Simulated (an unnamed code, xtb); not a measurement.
PBE against B3LYP (VWN5)-D3(BJ) for [CuH2]−, multiplicity 1. Each level is taken at its own relaxed geometries (xtb for GFN2-xTB; the unnamed code for the rest; where no basis is named, def2-TZVPD; DFT functionals carry a dispersion term only where D3 is named).

The structure compared is the lowest at B3LYP (VWN5)-D3(BJ) among those that both levels reach and that pass the checks made (modes over 15 cm⁻¹, clear bonding, no singlet with degenerate open orbitals and, where defined, T1 under 0.022 for singlets or 0.03 for open shells and <S²> within 0.1 of the pure value). Its geometry at B3LYP (VWN5)-D3(BJ):

```xyz
3

Cu     0.0000     0.0000     0.0000
H      0.0000     0.0000     1.5766
H      0.0000     0.0000    -1.5766
```
Charge -1, spin multiplicity 1.

```tsv
quantity	GFN2-xTB	HF/6-31G*	PBE	B3LYP (VWN5)-D3(BJ)
mean Cu–H bond (Å)	1.553	1.590	___	1.577
highest mode (cm⁻¹)	1450	1518	___	1619
harmonic zero-point energy (kcal/mol)	6.06	5.68	___	6.19
```

Question: Estimate the withheld PBE values from the levels shown.

Answer: 
- mean Cu–H bond (Å), PBE: 1.571
- highest mode (cm⁻¹), PBE: 1651
- harmonic zero-point energy (kcal/mol), PBE: 6.25

PBE − B3LYP (VWN5)-D3(BJ): mean Cu–H bond (Å) -0.006; highest mode (cm⁻¹) +32; harmonic zero-point energy (kcal/mol) +0.05.

The ab initio and DFT runs are restricted. Only some starts were tried; other isomers or loose complexes may lie lower. Modes are matched by rank, not by symmetry. CCSD(T) was run as well, but none of its ends passes the checks.

B3LYP (VWN5)-D3(BJ) is itself an approximate functional, so these are differences between two approximations. Differences are taken before rounding.
Like structures have the same bonds, angles within 12° and torsions within 30°; open shells and d-metal species must also agree within 0.045 Å and 12 % in the top mode, and such a diatomic may not be both longer by over 0.015 Å and stiffer by over 3 % at one level, to screen out the grossest mismatches of electronic state.
Bonds are judged by distance (1.2 times the sum of covalent radii, 1.32 for bridging hydrogen, 1.5 where pieces are held stiffly; atoms across a flat four-ring of two O, N, S or halogen bridges, and doubly bridged s-block atoms, are not joined).
